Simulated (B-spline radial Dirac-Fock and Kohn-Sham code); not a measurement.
# How the binding energies of Fm⁷⁹⁺ add up

System: fermium as Fm⁷⁹⁺, configuration [Ar] 3d3; nuclear rms radius 5.8852 fm (A = 257).

Input file task.json (cfg lists n, l and occupation; rrms is the nuclear radius in fm):

```json
{"items": [{
  "Z": 100,
  "q": 79,
  "cfg": [[1, 0, 2], [2, 0, 2], [2, 1, 6], [3, 0, 2], [3, 1, 6], [3, 2, 3]],
  "A": 257,
  "rrms": 5.8852,
  "do": ["binding"]
}]}
```

Command: `python xray_run.py task.json out`

Method: Dirac-Fock energy differences between relaxed states, corrected for Breit and QED terms. Computed with a B-spline atomic structure program. The model has no electron correlation. Energies are counted from the vacuum level.

All terms are in eV, carry their sign (relaxation lowers the binding energy) and add up to the binding energy; ⟨r⟩ is the mean radius of the orbital in the initial state.

```
subshell  −ε (Koopmans)  relaxation    Breit  self-energy  vacuum polarisation  binding energy  ⟨r⟩ (bohr)
      1s       149888.6      -50.30  -644.99      -484.72               137.81        148846.4       0.012
      2s        34458.1      -13.42   -84.08       -85.59                23.80         34298.9       0.049
   2p1/2        33577.6      -17.88  -136.72       -11.98                 3.91         33414.9       0.039
   2p3/2        27651.6      -12.60   -65.98        -8.56                -0.57         27563.9       0.050
      3s        13241.1       -1.87   -20.32       -22.17                 6.20         13202.9       0.124
   3p1/2        12873.0       -2.45   -32.91        -4.01                 1.20         12834.8       0.115
   3p3/2        11319.7       -1.64   -15.74        -2.93                -0.15         11299.2       0.133
      3d        10699.9       -2.22   -10.18         0.34                -0.17         10687.7       0.118
```

For the deepest level, K (1s), the Breit terms make up -0.433 % of the binding energy, QED -0.233 % and orbital relaxation -0.034 %.

Spin-orbit splittings: 2p 5851.0 eV, 3p 1535.6 eV.

Going to the tabulated ground configuration of the next ion removes an electron from M4,5 (3d), computed at 10687.7 eV. NIST lists 10860 ± 140 eV as the ionisation energy of this species (theoretical), +172.28 eV from the computed value. Where a p, d or f shell is open in either ion the computed value averages over both j values and all terms, while the table refers to the lowest levels; that difference holds spin-orbit splitting (largest in heavy or highly charged ions), term energies where several electrons share open shells, and correlation, and it can reach 10 % or more.
